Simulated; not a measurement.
The numbers below are computed, except where a source is named.
Species: Zn+. Configuration: [Ar] 3d10 4s1.

Code: a radial shooting solver on a logarithmic mesh with Libxc functionals. Model: scalar-relativistic Kohn-Sham, PBE, spin-unpolarised, spherical densities, finite nucleus; Fermi nuclear charge, rms radius 3.9283 fm.

Energy parts (hartree):
part                       energy
total                 -1795.64657
kinetic                1824.23432
electron-nucleus      -4316.93489
Hartree                 768.35615
exchange-correlation    -71.30215

Orbitals (lengths in bohr, moments of r in powers of bohr; <r^-3> diverges for s and p1/2):
\begin{tabular}{lrrrrr}
orbital & occ. & eigenvalue (hartree) & <r^-3> & <r^4> & <r> \\ \hline
1s & 2 & -350.4176 & - & 0.00002983 & 0.05031 \\
2s & 2 & -42.91698 & - & 0.006327 & 0.2262 \\
2p & 6 & -37.24743 & 794.7 & 0.004689 & 0.1983 \\
3s & 2 & -5.10445 & - & 0.4702 & 0.6813 \\
3p & 6 & -3.42081 & 102.6 & 0.6439 & 0.7137 \\
3d & 10 & -0.72619 & 9.519 & 3.331 & 0.8969 \\
4s & 1 & -0.51442 & - & 73.22 & 2.401 \\
\end{tabular}

The highest occupied level is 4s at -13.998 eV. For comparison, the ionisation energy in NIST's Atomic Spectra Database is 17.964 eV (measured). In exact Kohn-Sham theory the highest level is minus the ionisation energy, but local and semilocal functionals leave it too shallow, through self-interaction and a potential that decays too fast; potentials with the right tail come closer.

Beside tabulated values, note that spin-unpolarised runs miss the spin-polarisation part of the exchange energy of open shells.

The run behind this took 0.08 s on one thread of AMD EPYC 7R43. The host was shared, so the time is rough.
